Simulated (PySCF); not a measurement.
B3LYP has the VWN-RPA correlation part, as in Gaussian. 

Method: B3LYP-D3(BJ)/def2-TZVP run with PySCF 2.14.0.

```python
import json, numpy as np
from pyscf import gto, dft
from fastk import lowrank_exchange
atoms = """
Si    -2.266999    -0.388996    -0.072464
Ga    -0.025231     0.531621    -0.034845
Si     2.246153    -0.313938    -0.044838
Cl    -0.061658     2.724368     0.018254
H     -2.249802    -1.871927    -0.111093
H     -2.984154     0.111661    -1.270287
H     -2.997100     0.048327     1.142285
H      2.937709     0.161774    -1.267901
H      2.279536    -1.796943    -0.025176
H      2.968720     0.197099     1.145108
"""
def scf(charge, spin, dm0=None):
    mol = gto.M(atom=atoms, basis='def2-tzvp', ecp={}, charge=charge, spin=spin, verbose=4, max_memory=3780)
    mf = dft.KS(mol, xc='b3lyp').density_fit(auxbasis="def2-universal-jkfit")
    mf.disp = 'd3bj'
    mf.grids.level = 3
    mf.conv_tol = 1e-8
    mf.max_cycle = 60
    mf.kernel(dm0)
    if not mf.converged:
        mf = mf.newton().run(mf.mo_coeff, mf.mo_occ).undo_soscf()
    return mf
mf = scf(0, 0)
lowrank_exchange(mf)  # same exchange matrices as the stock routine, built faster for response steps
e, occ = np.ravel(mf.mo_energy), np.ravel(mf.mo_occ)
ev = 27.211386245988
occupied, empty = np.sort(e[occ > 0]) * ev, np.sort(e[occ == 0]) * ev
print("highest occupied levels (eV):", np.round(occupied[-6:], 3))
print("lowest empty levels (eV):", np.round(empty[:6], 3))
res = dict(converged=bool(mf.converged), energy=mf.e_tot, dispersion=float(mf.get_dispersion()) if mf.do_disp() else 0.0, nlc=bool(mf.do_nlc()), nao=mf.mol.nao, cycles=mf.cycles,
           occupied=occupied[-8:].tolist(), empty=empty[:8].tolist(), dipole=mf.dip_moment().tolist(), s2=float(mf.spin_square()[0]),
           mulliken=mf.mulliken_pop(verbose=3)[1].tolist(), meta_lowdin=mf.mulliken_meta(verbose=3)[1].tolist())
mf.grids = dft.gen_grid.Grids(mf.mol).set(level=1).build()  # coarser grid for the response steps
for singlet, n in ((True, 6), (False, 3)):
    td = mf.TDA(); td.singlet = singlet; td.nstates = n; td.conv_tol = 1e-4; td.kernel(); td.analyze(verbose=3)
    res["singlets" if singlet else "triplets"] = dict(e=(td.e * ev).tolist(), converged=np.ravel(td.converged).tolist(), f=td.oscillator_strength().tolist() if singlet else None)
json.dump(res, open("result.json", "w"))
```

Output (fastk is a local helper that only speeds up exchange builds; the second block of atomic charges is the meta-Löwdin one):

```
nuclear repulsion = 488.913183096989
number of shells = 79
number of NR pGTOs = 337
number of NR cGTOs = 195
basis = def2-tzvp
ecp = {}

******** <class 'pyscf.df.df_jk.DFRKS'> ********
method = DFRKS
initial guess = minao
damping factor = 0
level_shift factor = 0
DIIS = <class 'pyscf.scf.diis.CDIIS'>
diis_start_cycle = 1
diis_space = 8
diis_damp = 0
SCF conv_tol = 1e-08
SCF conv_tol_grad = None
SCF max_cycles = 60
direct_scf = False
XC library pyscf.dft.libxc version 7.1.2
    S. Lehtola, C. Steigemann, M. J. T. Oliveira, and M. A. L. Marques,  SoftwareX 7, 1–5 (2018)
XC functionals = b3lyp
    P. J. Stephens, F. J. Devlin, C. F. Chabalowski, and M. J. Frisch,  J. Phys. Chem. 98, 11623 (1994)
radial grids:
    Treutler-Ahlrichs [JCP 102, 346 (1995); DOI:10.1063/1.469408] (M4) radial grids

becke partition: Becke, JCP 88, 2547 (1988); DOI:10.1063/1.454033
grids dens level: 3
symmetrized grids: False
small_rho_cutoff = 0
Initial guess from minao.
tot grids = 136992
******** <class 'pyscf.df.df.DF'> ********
auxbasis = def2-universal-jkfit
Calc dispersion correction with DFTD3.
Parameters: xc=b3lyp, version=d3bj, atm=False
init E= -2967.18736274291
  HOMO = -0.25402248134921  LUMO = -0.0976375450793441  gap/eV = 4.25545
cycle= 1 E= -2967.7771986416  delta_E= -0.59  |g|= 0.853  |ddm|= 2.35
  HOMO = -0.236847418739349  LUMO = -0.131346398514353  gap/eV = 2.87083
cycle= 2 E= -2967.63237803011  delta_E= 0.145  |g|= 1.31  |ddm|= 1.23
  HOMO = -0.256437813482435  LUMO = -0.0899670258956959  gap/eV = 4.52990
cycle= 3 E= -2967.86007340923  delta_E= -0.228  |g|= 0.0911  |ddm|= 0.837
  HOMO = -0.262165844191287  LUMO = -0.0967896265759762  gap/eV = 4.50012
cycle= 4 E= -2967.86186962939  delta_E= -0.0018  |g|= 0.0429  |ddm|= 0.117
  HOMO = -0.262396517793572  LUMO = -0.0953642516577915  gap/eV = 4.54518
cycle= 5 E= -2967.86234128463  delta_E= -0.000472  |g|= 0.00456  |ddm|= 0.039
  HOMO = -0.262098128147301  LUMO = -0.0950819353154273  gap/eV = 4.54474
cycle= 6 E= -2967.8623436079  delta_E= -2.32e-06  |g|= 0.00122  |ddm|= 0.0038
  HOMO = -0.262142212885255  LUMO = -0.0951398702586772  gap/eV = 4.54437
cycle= 7 E= -2967.86234393939  delta_E= -3.31e-07  |g|= 0.000313  |ddm|= 0.00116
  HOMO = -0.262117867907325  LUMO = -0.09511257647695  gap/eV = 4.54445
cycle= 8 E= -2967.86234396677  delta_E= -2.74e-08  |g|= 6e-05  |ddm|= 0.000409
  HOMO = -0.262125691225187  LUMO = -0.0951219242887476  gap/eV = 4.54440
cycle= 9 E= -2967.86234396801  delta_E= -1.23e-09  |g|= 1.14e-05  |ddm|= 8.03e-05
  HOMO = -0.262124208168697  LUMO = -0.0951204342220322  gap/eV = 4.54440
Extra cycle  E= -2967.86234396803  delta_E= -2.09e-11  |g|= 1.07e-05  |ddm|= 2.35e-05
converged SCF energy = -2967.86234396803
highest occupied levels (eV): [-9.881 -9.88  -8.803 -8.75  -8.677 -7.133]
lowest empty levels (eV): [-2.588 -0.767 -0.516  0.711  0.809  0.824]
Calc dispersion correction with DFTD3.
Parameters: xc=b3lyp, version=d3bj, atm=False
Dipole moment(X, Y, Z, Debye):  0.03731, -2.24173, -0.04958
 ** Mulliken atomic charges  **
charge of    0Si =      0.05855
charge of    1Ga =      0.40528
charge of    2Si =      0.05858
charge of    3Cl =     -0.31449
charge of    4H =     -0.04080
charge of    5H =     -0.03155
charge of    6H =     -0.03162
charge of    7H =     -0.03203
charge of    8H =     -0.04077
charge of    9H =     -0.03115
 ** Mulliken atomic charges  **
charge of    0Si =      0.22750
charge of    1Ga =      0.30631
charge of    2Si =      0.22751
charge of    3Cl =     -0.31694
charge of    4H =     -0.08196
charge of    5H =     -0.07010
charge of    6H =     -0.07013
charge of    7H =     -0.07022
charge of    8H =     -0.08193
charge of    9H =     -0.07002
tot grids = 41392

******** <class 'pyscf.tdscf.rks.TDA'> for <class 'pyscf.df.df_jk.DFRKS'> ********
nstates = 6 singlet
deg_eia_thresh = 1.000e-03
wfnsym = None
conv_tol = 0.0001
eigh lindep = 1e-12
eigh level_shift = 0
eigh max_cycle = 100

Excitation energies (eV)
[3.59279511 5.20015002 5.26962239 5.42744486 5.69535231 6.06824831]

** Singlet excitation energies and oscillator strengths **
Excited State   1:      3.59280 eV    345.09 nm  f=0.0000
Excited State   2:      5.20015 eV    238.42 nm  f=0.0000
Excited State   3:      5.26962 eV    235.28 nm  f=0.0119
Excited State   4:      5.42744 eV    228.44 nm  f=0.0254
Excited State   5:      5.69535 eV    217.69 nm  f=0.0164
Excited State   6:      6.06825 eV    204.32 nm  f=0.5854

******** <class 'pyscf.tdscf.rks.TDA'> for <class 'pyscf.df.df_jk.DFRKS'> ********
nstates = 3 triplet
deg_eia_thresh = 1.000e-03
wfnsym = None
conv_tol = 0.0001
eigh lindep = 1e-12
eigh level_shift = 0
eigh max_cycle = 100

Excitation energies (eV)
[3.09867641 4.68311921 4.81939332]

** Triplet excitation energies and oscillator strengths **
Excited State   1:      3.09868 eV    400.12 nm  f=0.0000
Excited State   2:      4.68312 eV    264.75 nm  f=0.0000
Excited State   3:      4.81939 eV    257.26 nm  f=0.0000
```

Cost: roughly 2.2 core-minutes.
